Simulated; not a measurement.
A set of 12 reactions (ligand exchange), with CCSD(T)/CBS values in kJ/mol:

| reaction | ΔE |
| --- | --- |
| `C=C[SiH](O)[SiH](O)O` + `O[SiH](O)F` → `O[SiH](O)O[SiH](O)F` + `C=C[SiH2]O` | -156.3 |
| `N[SiH2][Si](N)(Cl)Cl` + `N[SiH2]S` → `N[SiH2]S[SiH2]N` + `N[SiH](Cl)Cl` | -86.0 |
| `BC(O)OC` + `N[SiH]([SiH3])S` → `BN[SiH]([SiH3])S` + `COCO` | -150.5 |
| `BN(C)[SiH2][SiH3]` + `[CH3][Al]([CH3])[NH2]` → `B[NH][Al]([CH3])[CH3]` + `CN[SiH2][SiH3]` | 21.8 |
| `C[BH][Zn][OH]` + H₂S → `[OH][Zn][SH]` + `BC` | -104.6 |
| `C[O][Mg][O][SiH3]` + `OB(Cl)Cl` → `[SiH3]OB(Cl)Cl` + `C[O][Mg][OH]` | 36.7 |
| `N=[C]([SiH3])[GeH3]` + `CO[SiH2]S` → `CO[SiH2][S][GeH3]` + `N=C[SiH3]` | -68.4 |
| `[OH][GeH2][NH][SiH3]` + `B[SiH2]N` → `B[SiH2]N[SiH3]` + `[NH2][GeH2][OH]` | 8.7 |
| `CC(N)([SiH3])S` + `BCO` → `BCO[SiH3]` + `CC(N)S` | -86.7 |
| `[AlH2][CH2][SiH3]` + `NN` → `NN[SiH3]` + `[CH3][AlH2]` | -27.6 |
| `[SiH3][O][In]([Cl])[O][SiH3]` + `[AsH3]` → `[SiH3][AsH2]` + `[OH][In]([Cl])[O][SiH3]` | 70.5 |
| `BOCC` + `[AsH3]` → `B[AsH2]` + `CCO` | 127.3 |

Calculated with an electronic-structure code (gas phase, PBE0-D4/def2-TZVP geometries, no zero-point term in ΔE). CCSD(T)/CBS is the MP2 limit (def2-TZVPP, def2-QZVPP) plus CCSD(T) − MP2 in def2-TZVPP, frozen cores. This one scheme is used for every species. DFT in def2-TZVPP. B3LYP here is the variant with VWN-RPA as its local correlation; programs differ in this. Elements past krypton have def2 core potentials. For As, Ge, In, Mg outer-core shells are correlated without core-valence functions, which leaves a few kJ/mol of doubt a bond. Scalar relativity is left out up to krypton. Each species was taken in one conformer, which may not be the lowest. Close contacts that the SMILES don't draw, and that count in the energies: O···B 1.65 Å in `BC(O)OC`; O···B 1.68 Å in `BCO`.

Q: Give the mean, mean absolute and largest difference (level minus CCSD(T)/CBS, kJ/mol) for: PBE0-D4, B3LYP-D4, ωB97M-V, B2PLYP, PBE, r2SCAN, PBE0, HF/def2-TZVPP, MP2/def2-TZVPP, SCS-MP2/def2-TZVPP, CCSD/def2-TZVPP, HF/def2-QZVPP, MP2/def2-QZVPP, SCS-MP2/def2-QZVPP. (An estimate is asked.)

A: Computed: 
```tsv
level	mean	mean absolute	largest
PBE0-D4	2.1	6.4	17.2
B3LYP-D4	0.5	4.5	9.7
ωB97M-V	0.4	3.2	7.9
B2PLYP	-0.6	3.5	-10.2
PBE	5.7	10.8	27.0
r2SCAN	1.4	3.7	12.5
PBE0	1.6	5.9	-15.2
HF/def2-TZVPP	-12.2	18.6	-64.2
MP2/def2-TZVPP	-0.3	2.9	-8.9
SCS-MP2/def2-TZVPP	-1.2	3.8	9.4
CCSD/def2-TZVPP	-0.7	3.3	-8.6
HF/def2-QZVPP	-12.6	19.7	-66.6
MP2/def2-QZVPP	-1.2	2.9	-9.2
SCS-MP2/def2-QZVPP	-2.0	4.2	-9.2
```

The largest T1 diagnostic in the set is 0.016, for `[OH][Zn][SH]` (customary mark 0.02).

CCSD(T)/CBS is a level of theory with its own doubt, and the functionals carry their triple-zeta basis error, so these figures describe this set and don't rank the functionals.

Wall-clock times of runs on species here (3 to 15 atoms): PBE0-D4/def2-TZVPP single point (47 runs), 0.25 to 18 s each on 2 to 4 threads, plus one NVIDIA H100 GPU for 5 of the runs; wB97M-V/def2-TZVPP single point (47 runs), 0.7 to 50 s each on 2 to 4 threads, plus one NVIDIA H100 GPU for 5 of the runs; MP2/def2-QZVPP single point (35 runs), 6 to 40 s each on 2 to 4 threads, plus one NVIDIA H100 GPU for 6 of the runs; PBE0-D4/def2-TZVP vibrational analysis (35 runs), 2.9 s to 4.5 min each on 2 to 4 threads, plus one NVIDIA H100 GPU for one of the runs. They ran on various AMD EPYC, Arm Neoverse and Intel Xeon processors (where recorded). Some hosts and some GPUs were shared, so the times are rough. The program was a development build.
